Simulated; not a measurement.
Al(NCMe)H3 (C2H6AlN). Charge 0, multiplicity 1. Geometry PBE-D4/def2-SVP, basis def2-TZVP.

```csv
run,HOMO (eV),LUMO (eV)
A,-8.52,0.14
B,-5.95,-2.05
C,-6.22,-1.85
D,-9.34,1.15
E,-10.17,2.35
F,-7.14,-1.02
```

The runs used CAM-B3LYP, HF, PBE, PBE0, r2SCAN, ωB97M-V. Estimate which is which.

A CAM-B3LYP (range-separated); B PBE (0 % exact exchange); C r2SCAN (0 % exact exchange); D ωB97M-V (range-separated); E HF (100 % exact exchange); F PBE0 (25 % exact exchange). Exact exchange lowers occupied and raises empty levels; among semilocal functionals meta-GGAs tend to open the gap a little, and such runs are hard to tell apart. The gap grows from 3.90 eV (PBE) to 12.52 eV (HF).

Cost: 6 timed runs behind this (inputs of 10 atoms) needed 1.1 to 8.5 s of wall time each (median 2.7 s), on 2 threads of Arm Neoverse V1. The hosts were shared with other jobs. The program was a development build.
